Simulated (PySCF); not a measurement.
Computed with PBE-D3(BJ)/def2-TZVP // B3LYP-D3(BJ)/def2-SVP run with PySCF. Isolated molecules, 0 K electronic values unless said otherwise. Delta-SCF ions had no search for a lower state. Excitations are Tamm–Dancoff values on a coarser integration grid. The basis has no diffuse functions, so Rydberg states are missing or too high.

Reference species (SMILES): `s1c2c(cc([SiH3])c(c2)C)cc1` (neutral, multiplicity 1).

| Item | Result |
|---|---|
| LUMO | -1.72 eV |
| dipole moment | 0.62 D |
| vertical ionisation energy (Delta-SCF) | 7.77 eV |
| T1 excitation (TDA) | 3.28 eV |

After one change: the LUMO drops by 0.17 eV; the dipole moment rises by 0.45 D; the vertical ionisation energy (Delta-SCF) is nearly the same; the T1 excitation (TDA) decreases by 0.10 eV.

**Question.** Name the change that produced these shifts. The new species is one of these.
(A) `Cc1cc2cccc([SiH3])c2s1`
(B) `Cc1cc2ccc([SiH3])cc2s1`
(C) `Cc1cc2c([SiH3])cccc2s1`
(D) `Cc1cc2cc([SiH3])ccc2s1`

**Answer.** C, `Cc1cc2c([SiH3])cccc2s1`
